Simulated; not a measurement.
Removal energies from the tennessine ion Ts4+, [Rn] 5f14 6d10 7s2 7p1, by Delta-SCF beside the eigenvalue of the level emptied. All-electron calculation, scalar-relativistic Kohn-Sham, r2SCAN, spin-polarised, spherical densities, finite nucleus; meta-GGA in the generalised Kohn-Sham scheme; Fermi nuclear charge, rms radius of each element as measured or else 0.836 A^(1/3) + 0.57 fm. Program: a radial shooting solver on a logarithmic mesh with Libxc functionals. Open shells are filled with parallel spins first.

| removed from | final configuration | Delta-SCF (eV) | -eigenvalue (eV) |
|---|---|---|---|
| 7p | [Rn] 5f14 6d10 7s2 | 43.306 | 39.239 |
| 7s | [Rn] 5f14 6d10 7s1 7p1 | 66.750 | 61.379 |
| 6d | [Rn] 5f14 6d9 7s2 7p1 | 77.489 | 70.188 |
| 6p | [Hg] 5f14 6p5 6d10 7s2 7p1 | 152.35 | 143.95 |

Time and hardware: 5 timed runs behind this took 0.69 to 0.76 s of wall time each (median 0.71 s), on one thread (processor not recorded).
